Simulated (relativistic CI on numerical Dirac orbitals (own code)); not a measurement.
Radial Dirac CI calculation of Xe I.

Command:

```sh
python run_levels.py task.json out
```

Input:

```
atom Xe  Z=54  charge=0  electrons=54
nucleus A=132  rms_radius_fm=5.2645
hamiltonian dirac-coulomb  breit=on  qed=on  c_scale=1
orbitals kli  potential=per-configuration
slater_scale 1
correlation none
mixing on
grid step=0.0125 r_max=201.2
scf mixing=0.4 start=green max_iterations=150 tolerance=2e-08 node_fill=0.05
configurations
  [Kr] 4d10 5s2 5p6
  [Kr] 4d10 5s2 5p5 5d
end
```

Output:

```
SCF 1: [Kr] 4d10 5s2 5p6
 iter      energy (Ha)   residual   last orbital (Ha)
    1     -7444.657781   8.25e-01     -0.38153
    2     -7446.379348   3.98e-01     -0.38305
    3     -7446.793789   1.16e-01     -0.41954
    4     -7446.822267   1.93e-02     -0.43413
    5     -7446.823074   1.73e-03     -0.43287
    6     -7446.823032   5.57e-04     -0.43362
    7     -7446.823072   1.23e-04     -0.43403
    8     -7446.823071   6.26e-06     -0.43393
    9     -7446.823071   5.52e-06     -0.43394
   10     -7446.823072   2.46e-08     -0.43394
   11     -7446.823072   1.14e-08     -0.43394
SCF 2: [Kr] 4d10 5s2 5p5 5d
 iter      energy (Ha)   residual   last orbital (Ha)
    1     -7444.315457   8.07e-01     -0.06117
    2     -7446.006940   3.99e-01     -0.06353
    3     -7446.438388   8.86e-02     -0.06596
    4     -7446.455840   2.40e-02     -0.06449
    5     -7446.456785   2.90e-03     -0.06345
    6     -7446.456761   1.71e-04     -0.06328
    7     -7446.456766   1.52e-04     -0.06327
    8     -7446.456802   1.98e-05     -0.06317
    9     -7446.456804   2.11e-06     -0.06316
   10     -7446.456804   7.77e-07     -0.06316
   11     -7446.456804   2.31e-08     -0.06316
   12     -7446.456804   1.47e-08     -0.06316
orbital energies (Ha): 4s -7.3753  4p1/2 -5.6267  4p3/2 -5.1809  4d3/2 -2.3557  4d5/2 -2.2840  5s -0.8637  5p1/2 -0.4776  5p3/2 -0.4339
configuration averages (Ha): Dirac-Coulomb, Breit, QED
  5p6                          -7446.823072    5.770031    3.845122
  5p5 5d                       -7446.456804    5.769696    3.845218
levels: no., configuration, term, J, E (cm-1), weight
   1 5p6                    1S   0                0.0  1.00
   2 5p5 5d                 3P*  0            74173.7  1.00
   3 5p5 5d                 3P*  1            74779.5  0.90
   4 5p5 5d                 3F*  4            75523.4  1.00
   5 5p5 5d                 3P*  2            75760.9  0.66
   6 5p5 5d                 3F*  3            76339.6  0.63
   7 5p5 5d                 1D*  2            77309.2  0.40
   8 5p5 5d                 3D*  3            77588.5  0.65
   9 5p5 5d                 3D*  1            81001.2  0.64
  10 5p5 5d                 3F*  2            86902.1  0.69
  11 5p5 5d                 3D*  2            87057.1  0.39
  12 5p5 5d                 1F*  3            87372.3  0.36
  13 5p5 5d                 1P*  1            91516.9  0.67
lowest total energy -7437.207919 Ha
end: converged
```

Against the reference input this run has: nuclear radius 5.2645 fm. The reference run ends at -7437.257432 Ha with Breit and QED terms. With a changed speed of light or nuclear radius the levels are not those of the real ion, and the QED model is not rescaled.

With so few configurations and no correlation, terms lie too far apart (by 10 to 50 % or more near neutrality), their order can be wrong, and levels of other configurations are missing.
